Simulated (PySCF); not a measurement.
C4H7Cl. Atoms are numbered in the order given.

```xyz
12

C      0.7501     2.1639     0.0000
C      0.0272     0.8502     0.0000
C     -1.4664     0.9056     0.0000
C      0.7328    -0.2876     0.0000
Cl     0.0413    -1.8744     0.0000
H      1.8420     2.0385     0.0000
H      0.4722     2.7612     0.8848
H      0.4722     2.7612    -0.8848
H     -1.9137    -0.0961     0.0000
H     -1.8312     1.4541    -0.8845
H     -1.8312     1.4541     0.8845
H      1.8249    -0.3014     0.0000
```
Charge 0, spin multiplicity 1.

Coordinates come from a PBE0-D3(BJ)/def2-SVP optimisation.

Computed with PySCF with PBE/def2-TZVP.

ESP charges are fitted to the potential on shells at 1.4 to 2.0 van der Waals radii. Atomic charges (e):

| atom | Löwdin | ESP fit | IAO | meta-Löwdin | Mulliken |
|---|---|---|---|---|---|
| C1 | -0.27 | -0.71 | -0.43 | -0.34 | -0.33 |
| C2 | -0.27 | 0.56 | 0.02 | 0.03 | 0.00 |
| C3 | -0.28 | -0.56 | -0.44 | -0.35 | -0.33 |
| C4 | -0.47 | -0.48 | -0.21 | -0.16 | -0.09 |
| Cl5 | 0.36 | -0.04 | -0.02 | -0.05 | -0.10 |
| H6 | 0.13 | 0.18 | 0.15 | 0.12 | 0.12 |
| H7 | 0.13 | 0.19 | 0.15 | 0.12 | 0.12 |
| H8 | 0.13 | 0.19 | 0.15 | 0.12 | 0.12 |
| H9 | 0.13 | 0.15 | 0.16 | 0.13 | 0.13 |
| H10 | 0.14 | 0.15 | 0.15 | 0.13 | 0.12 |
| H11 | 0.14 | 0.15 | 0.15 | 0.13 | 0.12 |
| H12 | 0.13 | 0.23 | 0.16 | 0.13 | 0.12 |

Computed Mayer and Wiberg (Löwdin basis) orders of the bonds:
```
bond    Mayer  Wiberg
------  -----  ------
C1–C2    0.99    1.24
C2–C3    1.01    1.25
C2–C4    1.86    1.96
C4–Cl5   1.11    1.73
C1–H6    0.97    0.89
C1–H7    0.95    0.88
C1–H8    0.95    0.88
C3–H9    0.96    0.89
C3–H10   0.95    0.88
C3–H11   0.95    0.88
C4–H12   0.94    0.86
```
